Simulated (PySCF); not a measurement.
## Electric field gradients and quadrupole coupling constants

Species: C₆H₁₄N₂.
Z-matrix (Å and degrees, GFN2-xTB geometry), rows numbered from 1:
```
C 
C   1  1.5247
C   2  1.5266  1  113.06
N   3  1.4549  2  110.97  1    74.38
N   4  1.4155  3  115.22  2  -176.55
C   5  1.4328  4  112.75  3   -83.02
C   6  1.5001  5  116.47  4  -141.33
C   7  1.4968  6   59.96  5   106.79
H   1  1.0874  2  111.20  3   -63.06
H   1  1.0885  2  110.59  3    57.57
H   1  1.0874  2  110.16  3   177.25
H   2  1.0906  1  109.76  3   120.98
H   2  1.0919  1  109.03  3  -120.66
H   3  1.1075  2  109.72  1   -49.92
H   3  1.0949  2  109.18  1  -167.81
H   4  1.0169  3  110.13  2   -55.31
H   5  1.0261  4  111.89  3    42.03
H   6  1.0916  5  117.24  4    72.69
H   7  1.0795  6  118.36  8   108.87
H   7  1.0782  6  116.97  8  -107.88
H   8  1.0774  6  116.65  7   108.24
H   8  1.0789  6  118.32  7  -108.85
```

Field gradients from the PBE0/pcSseg-1 density (PySCF, non-relativistic), principal values in atomic units, ordered |Vxx| ≤ |Vyy| ≤ |Vzz|:

```json
{"atom": "N4", "Vxx": "0.4116", "Vyy": "0.9815", "Vzz": "-1.3932"}
{"atom": "N5", "Vxx": "0.4581", "Vyy": "0.9789", "Vzz": "-1.4370"}
```

Q: Find the asymmetry η = (Vxx − Vyy)/Vzz and the couplings χ = eQV/h (234.96 MHz × Q in barn × V in au), with Q(14N) = 0.02044 b.

A: 
| atom | environment | nucleus | η | χzz (MHz) | χxx (MHz) | χyy (MHz) |
| --- | --- | --- | --- | --- | --- | --- |
| N4 | hydrazine nitrogen | 14N | 0.41 | -6.69 | 1.98 | 4.71 |
| N5 | hydrazine nitrogen | 14N | 0.36 | -6.90 | 2.20 | 4.70 |

The tensor is traceless: Vxx + Vyy + Vzz = 0.

Q: What is Vzz at N4 in SI units (1 au = 9.71736 × 10²¹ V/m²)?

A: -1.3932 au = -13.538 × 10²¹ V/m².

Q: And the gradient at the other heavy atoms, for which no coupling is worked out here?

A: 
| atom | environment | Vzz (au) | η |
| --- | --- | --- | --- |
| C1 | methyl carbon | 0.041 | 0.30 |
| C2 | chain CH2 carbon | -0.065 | 0.76 |
| C3 | sp3 carbon bound to nitrogen | 0.175 | 0.37 |
| C6 | sp3 carbon bound to nitrogen | 0.245 | 1.00 |
| C7 | three-membered-ring carbon | 0.181 | 0.13 |
| C8 | three-membered-ring carbon | 0.186 | 0.12 |

Q: What couplings would deuterons (Q(2H) = 0.00286 b) have in place of the hydrogens, at this geometry?

A: 
```csv
atom,bonded to,bond length (Å),Vzz (au),η,χzz (kHz)
H9,C1,1.087,0.3166,0.03,213
H10,C1,1.088,0.3135,0.02,211
H11,C1,1.087,0.3166,0.01,213
H12,C2,1.091,0.3048,0.02,205
H13,C2,1.092,0.3046,0.03,205
H14,C3,1.108,0.2748,0.05,185
H15,C3,1.095,0.2949,0.05,198
H16,N4,1.017,0.3845,0.19,258
H17,N5,1.026,0.3629,0.20,244
H18,C6,1.092,0.3060,0.12,206
H19,C7,1.079,0.3329,0.07,224
H20,C7,1.078,0.3344,0.06,225
H21,C8,1.077,0.3356,0.07,225
H22,C8,1.079,0.3342,0.07,225
```

The structure is a single GFN2-xTB conformer in the gas phase; no vibrational or solvent corrections. GFN2-xTB bond lengths can be off by several hundredths of an ångström, more for odd bonds, and the gradients follow them. A larger basis could move these couplings by a tenth or more.

These values come from a run that also computed NMR shieldings. On one thread of an Arm Neoverse V1 (shared host), this took 39 s.
